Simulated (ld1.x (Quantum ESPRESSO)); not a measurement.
## Building the ultrasoft potential for Th (PBE, fully relativistic).

```
Element                 : Th (Z = 90)
Generator               : ld1.x (Quantum ESPRESSO) 7.5
Type                    : ultrasoft
Functional              : PBE
Relativity              : fully relativistic
Frozen core             : [Xe] 4f14 5d10
Valence charge          : 12
Reference configuration : 5f0 6s2 6p6 6d2 7s2 7p0
Partial waves           : 6s (bound): rcut 2.00, rcutus 2.25 bohr; 7s (bound): rcut 2.00, rcutus 2.25 bohr; 6p (bound): rcut 2.45, rcutus 2.85 bohr; 7p (bound, empty): rcut 2.45, rcutus 2.85 bohr; 6d (bound): rcut 3.65, rcutus 3.85 bohr; 6d channel at 1.5 Ry: rcut 3.65, rcutus 3.85 bohr; 5f (bound, empty): rcut 1.15, rcutus 1.35 bohr; 5f channel at 1.1 Ry: rcut 1.15, rcutus 1.35 bohr
Local potential         : all-electron potential smoothed inside 2.90 bohr (lloc = -1)
Core correction         : Bessel-smoothed model core inside 0.80 bohr
Augmentation charge     : PSQ, radius 0.80 bohr
```

Open shells are filled in proportion to 2j + 1 (rel_dist='average').

All-electron outer shells of the reference configuration (PBE, scalar-relativistic, ld1.x):

```
shell  level (eV)  outermost node (bohr)  outermost maximum (bohr)
   5p     -190.57                   0.42                      0.73
   5d      -90.90                   0.44                      0.83
   6s      -45.89                   0.81                      1.42
   6p      -23.33                   0.93                      1.67
   7s       -4.41                   1.82                      3.53
   5f       -3.80                   0.46                      1.15
   6d       -3.08                   1.13                      2.43
   7p       -1.25                   2.27                      4.89
```

What the tests gave:

```
Configuration tests                       : test run stopped at test 1 of 7 (negative rho)
Lowest eigenvalue of the overlap operator : -6.98 (p1/2 channel); it is negative, so in a basis up to 400 Ry S is not positive definite and the file is unfit for use
Density cutoff estimated by the generator : 804 Ry
```

A Bessel basis up to 400 Ry misses an occupied level by 0.03 Ry, so cutoffs and ghosts were not judged. Its overlap operator is not positive definite in a basis up to 400 Ry (lowest eigenvalue s -0.67, p1/2 -6.98, p3/2 -0.10), so the file is unfit for use: the generalised eigenproblem breaks down once the basis is large enough, and its test numbers describe a broken file.

Generation and tests took about 2.4 s on one core of a shared server CPU.
